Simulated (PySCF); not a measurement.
# WCp(NO)2(CN) (N#[C][W-]1234(<-[N]#[O+])(<-[N]#[O+])<-[cH]5[cH]->1[cH]->2[cH-]->3[cH]->45, C₆H₅N₃O₂W): shieldings with and without spin–orbit coupling

Cartesian coordinates in Å; atom numbers follow the order of the lines, from 1:
```xyz
17

W     0.1047    0.1967   -0.7446
C     0.7116   -1.0684    1.1969
C    -0.7018   -1.1518    1.0896
C    -1.2439    0.1495    1.2393
C    -0.1564    1.0536    1.4372
C     1.0500    0.3008    1.4125
H     1.4085   -1.9027    1.1310
H    -1.2684   -2.0595    0.8868
H    -2.3015    0.4091    1.2092
H    -0.2368    2.1282    1.5977
H     2.0554    0.6976    1.5496
N     1.6570    0.3059   -1.7064
O     2.7022    0.4028   -2.2018
N    -0.6289    1.5936   -1.6706
O    -1.1015    2.5452   -2.1374
C    -0.7827   -1.3515   -1.8461
N    -1.2961   -2.2495   -2.3825
```

Calculated values (PySCF integrals, density fitting): GIAO shieldings, PBE0/pcSseg-1 (x2c-TZVPall-2c with s functions decontracted on W), isolated molecule, Gaussian nuclear model, structure from PBE0-D3(BJ)/def2-SVP.

Equivalent atoms are averaged.

Isotropic shieldings, spin-free X2C:
| atoms | σ (ppm) |
| --- | --- |
| W1 | 4212 |
| O13/O15 | -442.4 |
| N12/N14 | -317.9 |
| N17 | -145.6 |
| C2/C3/C4/C5/C6 | 80.8 |
| C16 | 43.8 |
| H7/H8/H9/H10/H11 | 25.31 |

Question: What does spin–orbit coupling add to each value?

Answer: 
```tsv
atoms	place against the nearest atom past Zn	spin change	σ, full (ppm)
W1	itself	+3493	7705
O13/O15	2 bonds away	+9.1	-433.3
N12/N14	bonded	+9.1	-308.8
N17	2 bonds away	+2.2	-143.4
C2/C3/C4/C5/C6	bonded	+0.5	81.3
C16	bonded	+3.8	47.6
H7/H8/H9/H10/H11	2 bonds away	-0.18	25.13
```

Spin change: spin–orbit X2C less spin-free X2C; at a heavy nucleus it also holds the spin-dependent field terms, which shield all compounds of the element alike (a few ppm at F already). Among H and C the largest spin change is at C16 (bonded): shielded by 3.8 ppm, so its chemical shift falls against a spin-free estimate.

Question: How much does spin–orbit coupling lower the total energy, and what happens to the HOMO–LUMO gap?

Answer: With screened-nuclear spin–orbit coupling the energy falls by 323.3 eV, nearly all of it in the cores of the heavy atoms; the gap goes from 3.58 to 3.56 eV.

Timing: of two timed runs behind this (inputs of 17 atoms), the shorter took 4.6 min of wall time and the longer 21 min, on one thread of Arm Neoverse V2. The hosts were shared, so the times are rough.
